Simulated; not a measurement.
Mt I, 109 electrons, occupied as [Rn] 5f14 6d6.5 7s2 7p0.5 (fractional occupations, a model configuration). Method: scalar-relativistic Kohn-Sham, PBE, spin-unpolarised, spherical densities, point nucleus; computed with a radial shooting solver on a logarithmic mesh with Libxc functionals.

Local quantities along the radius. ELF = 1/(1 + alpha^2) is the electron localisation function; alpha = (tau - tau_W)/tau_unif compares the Pauli kinetic energy density with that of the uniform gas. tau is taken from the large components.

```
   r/bohr * ELF (the largest magnitude, 1, reaches the edge; | marks zero)
0.0005464 |                                                      *
0.0006412 |                                                      *
0.0007585 |                                                      *
0.0008972 |                                                      *
 0.001061 |                                                      *
 0.001246 |                                                      *
 0.001473 |                                                      *
 0.001743 |                                                      *
 0.002062 |                                                      *
 0.002419 |                                                      *
 0.002862 |                                                      *
 0.003386 |                                                      *
 0.004005 |                                                     *
   0.0047 |                                                     *
  0.00556 |                                                    *
 0.006577 |                                                 *
  0.00778 |                                            *
  0.00913 |                                   *
   0.0108 |                         *
  0.01278 |                   *
  0.01511 |                  *
  0.01774 |                     *
  0.02098 |                             *
  0.02482 |                                     *
  0.02936 |                                        *
  0.03445 |                                        *
  0.04075 |                                  *
  0.04821 |                        *
  0.05703 |                  *
  0.06692 |                     *
  0.07917 |                               *
  0.09365 |                                     *
   0.1108 |                                   *
     0.13 |                         *
   0.1538 |                 *
   0.1819 |                       *
   0.2152 |                                   *
   0.2525 |                                      *
   0.2987 |                               *
   0.3534 |                 *
    0.418 |                  *
   0.4906 |                              *
   0.5803 |                                   *
   0.6865 |                               *
    0.812 |                         *
   0.9529 |                        *
    1.127 |                          *
    1.333 |                           *
    1.577 |                        *
    1.851 |                      *
     2.19 |                      *
     2.59 |                      *
    3.064 |                    *
    3.596 |              *
    4.254 |       *
    5.032 |  *
    5.952 |*
    6.985 |*
    8.263 |*
    9.775 *
    11.56 *
    13.57 *
    16.05 *
```

On this mesh the ELF has minima near r = 0.015, 0.057, 0.15, 0.35 bohr, which separate the shells, and maxima near 0.029 (0.75), 0.094 (0.69), 0.25 (0.70), 0.58 (0.65), 1.3 (0.50), 2.6 (0.41).

The calculation behind this took 0.26 s (wall time) on one thread of Intel Xeon Platinum 8375C. The host was shared with other jobs, which can slow a run.
